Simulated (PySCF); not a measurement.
Ru(CNMe)2(CO)3, C₇H₆N₂O₃Ru (singlet state).
Bonds: Ru1–C2, Ru1–C8, Ru1–C14, Ru1–C16, Ru1–C18, C2–N3, N3–C4, C8–N9, N9–C10, C14–O15, C16–O17, C18–O19. Hydrogens: H5, H6, H7 on C4; H11, H12, H13 on C10.

Level of theory: PBE0-D3(BJ)/def2-SVP geometry optimisation, gas phase, def2 core potentials past Kr in PySCF.

Question: How far are the bound atoms from Ru1?

Answer: 5 atoms: C14 1.922 Å, C16 1.924 Å, C18 1.924 Å, C2 1.974 Å, C8 1.974 Å. The nearest atom not counted as bound is O15, at 3.07 Å (others tie with it).

Question: List the angles at Ru1.

Answer: 
```csv
angle,degrees,distance of the outer atoms (Å)
C2–Ru1–C8,179.7,3.95
C16–Ru1–C18,120.6,3.34
C14–Ru1–C18,119.9,3.33
C14–Ru1–C16,119.5,3.32
C2–Ru1–C18,90.1,2.76
C8–Ru1–C16,90.1,2.76
C2–Ru1–C16,90.1,2.76
C8–Ru1–C18,90.0,2.76
C2–Ru1–C14,89.9,2.75
C8–Ru1–C14,89.9,2.75
```

Question: What is the shape at Ru1?

Answer: Trigonal bipyramidal: τ5 = (β − α)/60° = 0.99 from the two widest angles, 179.7° and 120.6° (0 for a square pyramid, 1 for a trigonal bipyramid). The Ru–C distances aren't all alike: 1.922 to 1.974 Å.

Question: What are the other bond lengths?

Answer: C2–N3, C8–N9 1.170 Å; N3–C4, N9–C10 1.403 Å; C14–O15, C16–O17, C18–O19 1.150 Å. (A selection.)

Question: Give some angles away from the centre.

Answer: Ru1–C2–N3 179.5°, C2–N3–C4 179.7°, Ru1–C14–O15 179.9°.

Charge 0, singlet. Not checked by PBE0-D3(BJ)/def2-SVP frequencies.

Time: 6.6 min wall; peak memory 1.5 GiB. Hardware: an Arm Neoverse V1 with one thread, shared host. This is the geometry optimisation.
